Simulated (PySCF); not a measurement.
# Structure revision by computed shifts

A compound C7H13FOSi gives the data below (simulated from a calculation) and was assigned the structure `C/C(=C(\[SiH3])C(=O)F)C(C)C`.

¹³C{¹H} NMR (computed): δ 183.5 (C), 164.4 (C), 135.4 (C), 34.3 (CH), 24.0 (CH3), 22.7 (CH3, 2C).

¹H NMR (300 MHz, computed): δ 5.14 (sept, 1H), 4.25 (s, 3H), 2.15 (s, 3H), 1.05 (d, 6H).

- structure optimised with GFN2-xTB
- σ from GIAO-PBE0/pcSseg-1
- run in PySCF 2.14.0 with density-fitted response routines
- averaged over atoms made equivalent by symmetry, fast rotation or ring inversion, non-relativistic, a single conformation, no solvent model

δ = σ(ref) − σ, references computed at the same level: TMS for ¹H (σ = 31.72 ppm) and ¹³C (σ = 186.93 ppm).

Question: Compare with the shifts computed for the proposed structure, pairing carbons in order of shift.

Answer: Structure with atom numbers: `[CH3:1]/[C:2](=[C:3](\[SiH3:4])[C:5](=[O:6])[F:7])[CH:8]([CH3:9])[CH3:10]`; H(Xn) means a hydrogen on atom n.

```json
{"atom": "C2", "computed for proposal": "194.2", "given list": "183.5", "difference": "+10.7"}
{"atom": "C5", "computed for proposal": "167.7", "given list": "164.4", "difference": "+3.3"}
{"atom": "C3", "computed for proposal": "120.0", "given list": "135.4", "difference": "-15.4"}
{"atom": "C8", "computed for proposal": "37.4", "given list": "34.3", "difference": "+3.1"}
{"atom": "C9", "computed for proposal": "21.7", "given list": "24.0", "difference": "-2.3"}
{"atom": "C10", "computed for proposal": "21.7", "given list": "22.7", "difference": "-1.0"}
{"atom": "C1", "computed for proposal": "18.9", "given list": "22.7", "difference": "-3.8"}
```

The rms difference is 7.5 ppm and the largest -15.4 ppm at C3 (α carbon of a C=C–C=O unit). The proposal doesn't fit.

Question: Which isomer fits?

Answer: `FC(/C(C)=C(/[SiH3])C(C)C)=O`.

Carbon types of the structure: 3 × C, 1 × CH, 3 × CH3, leaving 3 H on heteroatoms. δC 183.5: β carbon of a C=C–C=O unit; conjugation with the carbonyl draws π density from the β position. δC 164.4: carbonyl carbon. δC 135.4: α carbon of a C=C–C=O unit; as expected for a trigonal carbon in a double bond. δC 22.7: methyl carbon; saturated and bonded to C and H only.

The data come from this structure; uniqueness wasn't tested.

Splittings by ¹⁹F in the carbon and heteronuclear signals aren't shown, as no couplings were computed. Shifts are as computed. Against solution values, carbons near 30 ppm lie about +3 ppm off and those near 130 ppm about +5 ppm. Of 1211 compounds with measured shifts, 218 miss one by over three times the rms of a fit or turn the order of signals round; such compounds aren't used in these exercises. Multiplicities follow the n + 1 count of equivalent neighbours, as no J values were calculated; m marks all less simple cases, F and P coupling included.

Time and hardware: of two timed runs behind this (PBE0/pcSseg-1 NMR shielding; inputs of 23 atoms), the shorter needed 46 s of wall time and the longer 3.5 min, on one thread of Arm Neoverse V2 (where recorded). Some hosts were shared with other jobs, which can slow a run.
